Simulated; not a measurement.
Q: The astatine ion At35+, 50 electrons, occupied as [Kr] 4d10 4f4 (the NIST ground configuration). All-electron calculation, scalar-relativistic Kohn-Sham, PBE, spin-unpolarised, spherical densities, point nucleus. Program: a radial shooting solver on a logarithmic mesh with Libxc functionals. Some entries of the table are withheld. Estimate them.

| orbital | occ. | eigenvalue (eV) | <r> (bohr) | <r^2> (bohr^2) |
|---|---|---|---|---|
| 1s | 2 | -97279.29 | 0.01528 | 0.0003248 |
| 2s | 2 | (1) | 0.06428 | (2) |
| 2p | 6 | -16121.65 | 0.05883 | 0.004237 |
| 3s | 2 | -5567.802 | 0.1653 | 0.03124 |
| 3p | 6 | -4827.168 | 0.1677 | 0.03259 |
| 3d | 10 | -4113.286 | (3) | 0.02695 |
| 4s | 2 | -2216.643 | 0.3473 | (4) |
| 4p | 6 | -1958.979 | 0.3652 | 0.1509 |
| 4d | 10 | -1682.056 | (5) | 0.1565 |
| 4f | 4 | -1398.065 | 0.3501 | 0.1400 |

A: 
(1) 2s eigenvalue (eV): -18727.97
(2) 2s <r^2> (bohr^2): 0.004906
(3) 3d <r> (bohr): 0.1519
(4) 4s <r^2> (bohr^2): 0.1357
(5) 4d <r> (bohr): 0.3698

The run behind this took 0.12 s of wall time on one thread (processor not recorded).
